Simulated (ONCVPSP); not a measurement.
## Scattering properties, ONCV potential for polonium

| Property | Result |
| --- | --- |
| Element | polonium (Po) |
| Generator | ONCVPSP 4.0.1 |
| Type | optimised norm-conserving Vanderbilt (ONCV) |
| Functional | PBE |
| Relativity | fully relativistic |
| Frozen core | [Kr] 4d10 4f14 |
| Valence charge | 24 |
| Reference configuration | 5s2 5p6 5d10 6s1 6p5 |
| Partial waves | 5s+6s: rc 1.30 bohr, ncon 3, nbas 6, qcut 11.6 1/bohr, 2 projectors; 5p+6p: rc 1.35 bohr, ncon 4, nbas 8, qcut 9.9 1/bohr, 3 projectors, debl 0.6 Ha; 5d: rc 1.45 bohr, ncon 4, nbas 8, qcut 9.8 1/bohr, 2 projectors, debl 3.4 Ha |
| Local potential | polynomial inside 1.05 bohr (lpopt 5, dvloc0 3 Ha) |
| Core correction | polynomial model core, fcfact 0.15 |

Open shells are filled in proportion to 2j + 1.

The phase is arctan(r·R′/R) of the radial function R(r), unwrapped; energies in Ha, scanned from -8 to 5 Ha. A pole is an energy at which the radial function vanishes at the test radius. The pseudo phase is shifted by a multiple of π to meet the all-electron one at the reference energy, and phase errors are pseudo minus all-electron; the curves can meet again beyond the range given. Levels narrower than the energy grid can be missing from the lists of poles.

```tsv
channel	radius (bohr)	reference energy (Ha)	poles, all-electron	poles, pseudo	unbroken range about the reference energy with phases within 0.05 rad	phase error 1 Ha above the reference energy (rad)
s	1.32	-0.65	-5.66	-5.66	the whole range	-0.000
p3/2	1.37	-0.20	-2.54	-2.54	the whole range	+0.000
p1/2	1.37	-0.30	-3.95	-3.95	the whole range	+0.000
d5/2	1.47	-1.22	0.28	0.28	the whole range	-0.000
d3/2	1.47	-1.35	0.01	0.01	the whole range	-0.000
```

Phases in the p1/2 channel:

| E (Ha) | all-electron | pseudo |
| --- | --- | --- |
| -7.96 | 1.223 | 1.223 |
| -7.60 | 1.191 | 1.191 |
| -7.24 | 1.148 | 1.148 |
| -6.88 | 1.087 | 1.087 |
| -6.52 | 0.989 | 0.989 |
| -6.16 | 0.812 | 0.812 |
| -5.80 | 0.429 | 0.429 |
| -5.44 | -0.352 | -0.352 |
| -5.08 | -1.021 | -1.021 |
| -4.72 | -1.323 | -1.323 |
| -4.36 | -1.472 | -1.472 |
| -4.00 | -1.562 | -1.562 |
| -3.64 | -1.623 | -1.623 |
| -3.28 | -1.670 | -1.670 |
| -2.92 | -1.710 | -1.710 |
| -2.56 | -1.746 | -1.746 |
| -2.20 | -1.780 | -1.780 |
| -1.84 | -1.815 | -1.815 |
| -1.48 | -1.852 | -1.852 |
| -1.12 | -1.893 | -1.893 |
| -0.76 | -1.940 | -1.940 |
| -0.40 | -1.997 | -1.997 |
| -0.04 | -2.067 | -2.067 |
| 0.32 | -2.158 | -2.158 |
| 0.68 | -2.280 | -2.280 |
| 1.04 | -2.450 | -2.449 |
| 1.40 | -2.686 | -2.686 |
| 1.76 | -2.997 | -2.997 |
| 2.12 | -3.348 | -3.348 |
| 2.48 | -3.665 | -3.664 |
| 2.84 | -3.907 | -3.907 |
| 3.20 | -4.080 | -4.080 |
| 3.56 | -4.204 | -4.204 |
| 3.92 | -4.295 | -4.295 |
| 4.28 | -4.363 | -4.363 |
| 4.64 | -4.417 | -4.417 |
| 5.00 | -4.460 | -4.460 |

Run time: the ONCVPSP run behind this needed 9.6 s (wall time) on one thread (processor not recorded).
